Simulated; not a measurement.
Kinetic energies: the exact non-interacting value of the Kohn-Sham orbitals and orbital-free approximations, as 100 (|E| - |E exact|)/|E exact|, negative where the magnitude is too small. Species: Cn [Rn] 5f14 6d10 7s2; Re+ [Xe] 4f14 5d5 6s1; Sm39+ [Ar] 3d5. All-electron calculation, non-relativistic Kohn-Sham, exchange-only LDA, spin-polarised, spherical densities, point nucleus. Program: a radial shooting solver on a logarithmic mesh with Libxc functionals. Every spin shell is full or empty, so the densities are truly spherical. Functionals are evaluated on that one density, not self-consistently.

functional,Cn,Re+,Sm39+
exact (hartree),40918.2,15772.5,8902.92
Thomas-Fermi,-4.13,-4.75,-5.72
von Weizsacker,-68.42,-63.81,-55.65
TF + vW/5,+2.18,+2.49,+3.16
LC94,+0.04,-0.02,-0.07
revAPBEK,+0.16,+0.15,+0.19
Thakkar,-0.87,-0.80,-0.65
Pearson,-0.74,-0.89,-1.18
LKT,+14.02,+16.27,+20.80
DePristo-Kress,-0.20,-0.23,-0.19

Run times: 3 timed runs behind this needed 0.13 to 0.39 s of wall time each, on one thread (processor not recorded).
